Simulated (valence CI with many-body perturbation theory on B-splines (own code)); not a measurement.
E1 transitions of Hs76+

Method: relativistic CI+MBPT: four valence electrons over a frozen Dirac-Fock core [Ar] 3d10, a basis of 11 s, 11 p, 10 d, 8 f, 5 g, 2 h functions for each j, with the one-electron correlation potential Σ1, the two-electron term Σ2, the three-electron term Σ3, Breit, model QED; selected CI, second order for the rest, scaled by the run's own slope (own B-spline code, finite nucleus).

No measured spectrum was set against this ion. As an estimate, large intervals hold to a few tenths of a per cent, small ones and those within an open d or f shell to about a per cent. Among the levels kept, up to 580 cm⁻¹ of a level comes from second order outside the variational space, and about a tenth of that is noise between levels of different J, which matters for small intervals.

Lines 101 to 150 of 567 in falling wavelength, among levels below 2636.8 eV, chosen from the strongest by gf and those to the six lowest levels. Wavelengths and rates use the calculated energies. Electric multipoles are in the length gauge, E1 and E2 with the static RPA response of the core. Weak lines are less certain than strong ones. Lines between different terms over intervals too small for the method are left out, as are lines whose strength nearly cancels. The highest levels of a list are the least certain.

Levels are named by their leading jj configuration (3d3/2^4 stands for four electrons in 3d with j = 3/2), which in mixed levels can hold well under half, so a name can repeat and another be missing. Letters in brackets count levels of one name in rising energy.

| λ vac (Å) | Upper | Lower | A (s⁻¹) | log gf | Branch % |
| --- | --- | --- | --- | --- | --- |
| 37.43 | (4s^2 4p3/2 4f7/2) J=3 | (4s^2 4p3/2 4d5/2) J=3 | 1.12e+11 | -0.78 | 13.4 |
| 37.26 | (4s 4p1/2 4p3/2 4f7/2) J=4 [c] | (4s 4p1/2 4p3/2 4d5/2) J=3 [d] | 2.04e+11 | -0.42 | 1.6 |
| 37.23 | (4s^2 4p3/2 4f7/2) J=4 | (4s^2 4p3/2 4d5/2) J=3 | 3.15e+11 | -0.23 | 21.7 |
| 37.15 | (4s^2 4d3/2 4f7/2) J=4 | (4s^2 4p3/2 4f5/2) J=3 | 1.67e+11 | -0.51 | 0.6 |
| 37.11 | (4s 4p1/2 4p3/2 4f7/2) J=1 | (4s 4p1/2 4p3/2 4d5/2) J=0 | 2.69e+11 | -0.78 | 22.6 |
| 37.00 | (4s 4p1/2 4p3/2 4f7/2) J=4 [d] | (4s 4p1/2 4p3/2 4d5/2) J=3 [d] | 7.86e+10 | -0.84 | 0.4 |
| 36.63 | (4s^2 4p3/2 4f7/2) J=2 | (4s^2 4p3/2 4d5/2) J=1 | 4.45e+11 | -0.35 | 41.7 |
| 36.61 | (4s 4p1/2 4p3/2 4f7/2) J=4 [a] | (4s 4p1/2 4p3/2 4d5/2) J=3 [a] | 2.98e+11 | -0.27 | 6.5 |
| 36.45 | (4s 4p1/2 4p3/2 4f7/2) J=2 [b] | (4s 4p1/2 4p3/2 4d5/2) J=1 [b] | 2.68e+11 | -0.57 | 9.4 |
| 36.40 | (4s 4p1/2 4p3/2 4f7/2) J=4 [b] | (4s 4p1/2 4p3/2 4d5/2) J=4 [b] | 1.37e+11 | -0.61 | 8.3 |
| 36.40 | (4s 4p1/2 4p3/2 4f7/2) J=2 [a] | (4s 4p1/2 4p3/2 4d5/2) J=1 [a] | 4.17e+11 | -0.38 | 14.0 |
| 36.36 | (4s 4p1/2 4p3/2 4f7/2) J=5 [b] | (4s 4p1/2 4p3/2 4d5/2) J=4 [b] | 2.50e+11 | -0.26 | 26.8 |
| 36.33 | (4s 4p1/2 4p3/2 4f7/2) J=2 [c] | (4s 4p1/2 4p3/2 4d5/2) J=1 [c] | 3.00e+11 | -0.53 | 2.2 |
| 36.33 | (4s 4p1/2^2 4f7/2) J=3 | (4s 4p1/2^2 4d5/2) J=2 | 6.01e+11 | -0.08 | 77.2 |
| 36.13 | (4s 4p1/2 4p3/2 4f7/2) J=3 [b] | (4s 4p1/2 4p3/2 4d5/2) J=2 [b] | 3.86e+11 | -0.28 | 17.8 |
| 36.09 | (4s 4p1/2 4p3/2 4f7/2) J=3 [d] | (4s 4p1/2 4p3/2 4d5/2) J=2 [c] | 3.17e+11 | -0.36 | 1.6 |
| 35.95 | (4s^2 4p1/2 4f7/2) J=4 | (4s^2 4p1/2 4d5/2) J=3 | 6.09e+11 | 0.03 | 99.9 |
| 35.94 | (4s 4p1/2 4p3/2 4f7/2) J=4 [b] | (4s 4p1/2 4p3/2 4d5/2) J=3 [b] | 3.16e+11 | -0.26 | 19.1 |
| 35.84 | (4s 4p1/2 4p3/2 4f7/2) J=3 [a] | (4s 4p1/2 4p3/2 4d5/2) J=2 [a] | 4.49e+11 | -0.22 | 12.0 |
| 35.79 | (4s^2 4d3/2 4f7/2) J=3 | (4s^2 4d3/2 4d5/2) J=2 | 1.90e+11 | -0.59 | 0.9 |
| 35.78 | (4s^2 4p1/2 4f7/2) J=3 | (4s^2 4p1/2 4d5/2) J=2 | 7.20e+11 | -0.01 | 92.5 |
| 35.76 | (4s^2 4d3/2 4f7/2) J=2 | (4s^2 4d3/2 4d5/2) J=1 | 5.28e+11 | -0.30 | 1.7 |
| 35.60 | (4s 4p1/2^2 4f7/2) J=4 | (4s 4p1/2^2 4d5/2) J=3 | 5.53e+11 | -0.02 | 80.9 |
| 35.52 | (4s 4p1/2 4p3/2 4f7/2) J=4 [c] | (4s 4p1/2 4p3/2 4d5/2) J=4 [c] | 6.91e+10 | -0.93 | 0.5 |
| 35.49 | (4s 4p1/2 4p3/2 4f7/2) J=5 [c] | (4s 4p1/2 4p3/2 4d5/2) J=4 [c] | 3.75e+11 | -0.11 | 2.7 |
| 35.48 | (4s 4p1/2 4p3/2 4f7/2) J=3 [b] | (4s 4p1/2 4p3/2 4d5/2) J=3 [b] | 2.24e+11 | -0.53 | 10.3 |
| 35.47 | (4s^2 4p3/2 4f7/2) J=3 | (4s^2 4p3/2 4d5/2) J=2 | 6.25e+11 | -0.08 | 74.6 |
| 35.38 | (4s 4p1/2 4p3/2 4f7/2) J=2 [b] | (4s 4p1/2 4p3/2 4d5/2) J=2 [b] | 3.43e+11 | -0.49 | 12.0 |
| 35.35 | (4s 4p1/2 4d5/2^2) J=3 [b] | (4s^2 4d3/2 4d5/2) J=2 | 1.69e+11 | -0.65 | 1.1 |
| 35.26 | (4s 4p1/2 4p3/2 4f7/2) J=2 [c] | (4s 4p1/2 4p3/2 4d5/2) J=1 [b] | 1.39e+11 | -0.89 | 1.0 |
| 35.25 | (4s^2 4d3/2 4f7/2) J=4 | (4s^2 4d3/2 4d5/2) J=3 | 3.89e+11 | -0.19 | 1.3 |
| 35.19 | (4s 4p1/2 4p3/2 4f7/2) J=4 [c] | (4s 4p1/2 4p3/2 4d5/2) J=3 [c] | 1.60e+11 | -0.57 | 1.2 |
| 35.11 | (4s 4p1/2 4p3/2 4f7/2) J=3 [c] | (4s 4p1/2 4p3/2 4d5/2) J=3 [c] | 1.31e+11 | -0.77 | 0.8 |
| 34.96 | (4s 4p1/2 4p3/2 4f7/2) J=4 [d] | (4s 4p1/2 4p3/2 4d5/2) J=3 [c] | 5.68e+11 | -0.03 | 2.6 |
| 34.81 | (4s 4p1/2^2 4d5/2) J=3 | (4s^2 4p1/2 4d3/2) J=2 | 5.16e+08 | -3.18 | 0.0 |
| 34.79 | (4s^2 4d3/2 4f7/2) J=5 | (4s^2 4d3/2 4d5/2) J=4 | 4.54e+11 | -0.04 | 1.7 |
| 34.64 | (4s 4p1/2 4p3/2 4f7/2) J=6 | (4s 4p1/2 4p3/2 4d5/2) J=5 | 6.34e+11 | 0.17 | 91.5 |
| 34.53 | (4s 4p1/2 4p3/2 4f7/2) J=2 [a] | (4s 4p1/2 4p3/2 4d5/2) J=2 [a] | 2.03e+11 | -0.74 | 6.8 |
| 34.53 | (4s^2 4p3/2 4f7/2) J=5 | (4s^2 4p3/2 4d5/2) J=4 | 8.43e+11 | 0.22 | 99.3 |
| 34.50 | (4s 4p1/2 4p3/2 4f7/2) J=4 [c] | (4s 4p1/2 4p3/2 4d5/2) J=4 [b] | 9.14e+10 | -0.83 | 0.7 |
| 34.47 | (4s 4p1/2 4p3/2 4f7/2) J=5 [c] | (4s 4p1/2 4p3/2 4d5/2) J=4 [b] | 2.87e+11 | -0.25 | 2.1 |
| 34.47 | (4s 4p1/2 4p3/2 4f7/2) J=5 [a] | (4s 4p1/2 4p3/2 4d5/2) J=4 [a] | 7.63e+11 | 0.17 | 81.0 |
| 34.31 | (4s^2 4p3/2 4f7/2) J=4 | (4s^2 4p3/2 4d5/2) J=4 | 1.90e+11 | -0.52 | 13.1 |
| 34.20 | (4s 4p1/2 4p3/2 4f7/2) J=5 [b] | (4s 4p1/2 4p3/2 4d5/2) J=5 | 2.06e+11 | -0.40 | 22.1 |
| 34.15 | (4s^2 4p3/2 4f7/2) J=2 | (4s^2 4p3/2 4d5/2) J=2 | 2.83e+11 | -0.61 | 26.5 |
| 33.87 | (4s 4p1/2 4p3/2 4f7/2) J=4 [d] | (4s 4p1/2 4p3/2 4d5/2) J=3 [b] | 9.16e+10 | -0.85 | 0.4 |
| 33.83 | (4s 4p1/2 4p3/2 4f7/2) J=4 [a] | (4s 4p1/2 4p3/2 4d5/2) J=4 [a] | 1.67e+11 | -0.59 | 3.7 |
| 33.51 | (4s 4p1/2^2 4d5/2) J=2 | (4s^2 4p1/2 4d3/2) J=2 | 1.89e+09 | -2.80 | 0.1 |
| 30.76 | (4s 4p1/2 4d5/2^2) J=2 [a] | (4s 4p1/2 4p3/2 4d5/2) J=1 [c] | 1.83e+11 | -0.89 | 4.7 |
| 30.40 | (4s 4p1/2 4p3/2 4d5/2) J=1 [a] | (4s 4p1/2 4p3/2^2) J=1 [b] | 3.00e+11 | -0.90 | 12.5 |

(1) How does gf follow from A for the line at 34.79 Å?

Results:

(1) gf = 1.4992 × (2J+1)_upper × A / σ², with σ = 2874385 cm⁻¹ and 2J+1 = 11: gf = 0.906.

Time and hardware: the run behind this took 2.1 min of wall time on one thread of Intel Xeon Platinum 8488C (Sapphire Rapids). The host was shared with other jobs.
